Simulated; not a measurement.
Basis sets compared for the cluster B₂Sb (the lowest doublet isomer of a short search). Total charge 0; doublet. Geometry r2SCAN-D4/def2-TZVP. The program on 2 threads of Intel Xeon 6975P-C on a shared host; times are rough, and most runs start from earlier orbitals.

```xyz
3

B     0.589   -0.759    0.325
B    -0.347    0.305    0.902
Sb   -0.243    0.454   -1.228
```

In the def2 sets Sb takes a core potential; there is no spin–orbit coupling. At r2SCAN-D4/def2-TZVP, r2SCAN-D4/def2-TZVPD, PBE0-D4/def2-SVP, PBE0-D4/def2-TZVP and others the charge 0 doublet is spin-contaminated (final ⟨S²⟩ up to 0.93, 0.75 for a pure state). The structure comes from a short search, and lower isomers may exist.

Binding counts from free atoms (B doublet, Sb quartet) in the same basis, without a counterpoise term.

```json
{"level": "PBE-D4/def2-SVP", "functions": "54", "energy (Eh)": "-289.6606", "HOMO (eV)": "-5.27", "LUMO (eV)": "-4.22", "binding per atom (eV)": "2.68", "wall time": "0.6 s"}
{"level": "PBE-D4/def2-TZVP", "functions": "112", "energy (Eh)": "-289.7211", "HOMO (eV)": "-5.28", "LUMO (eV)": "-4.27", "binding per atom (eV)": "2.66", "wall time": "1.3 s"}
{"level": "r2SCAN-D4/def2-TZVP (with forces)", "functions": "112", "energy (Eh)": "-289.8611", "HOMO (eV)": "-5.75", "LUMO (eV)": "-4.21", "binding per atom (eV)": "2.52", "wall time": "2.5 s"}
{"level": "PBE0-D4/def2-SVP", "functions": "54", "energy (Eh)": "-289.6726", "HOMO (eV)": "-6.56", "LUMO (eV)": "-3.55", "binding per atom (eV)": "2.50", "wall time": "0.9 s"}
{"level": "PBE0-D4/def2-TZVP", "functions": "112", "energy (Eh)": "-289.7323", "HOMO (eV)": "-6.53", "LUMO (eV)": "-3.58", "binding per atom (eV)": "2.48", "wall time": "2.9 s"}
```

(1) Estimate the rows for PBE-D4/def2-TZVPD, r2SCAN-D4/def2-TZVPD, PBE0-D4/def2-TZVPD.

Results:

(1) 
```json
{"level": "PBE-D4/def2-TZVPD", "functions": "130", "energy (Eh)": "-289.7213", "HOMO (eV)": "-5.29", "LUMO (eV)": "-4.28", "binding per atom (eV)": "2.66", "wall time": "1.7 s"}
{"level": "r2SCAN-D4/def2-TZVPD", "functions": "130", "energy (Eh)": "-289.8613", "HOMO (eV)": "-5.75", "LUMO (eV)": "-4.21", "binding per atom (eV)": "2.52", "wall time": "2.7 s"}
{"level": "PBE0-D4/def2-TZVPD", "functions": "130", "energy (Eh)": "-289.7325", "HOMO (eV)": "-6.53", "LUMO (eV)": "-3.59", "binding per atom (eV)": "2.48", "wall time": "2.3 s"}
```
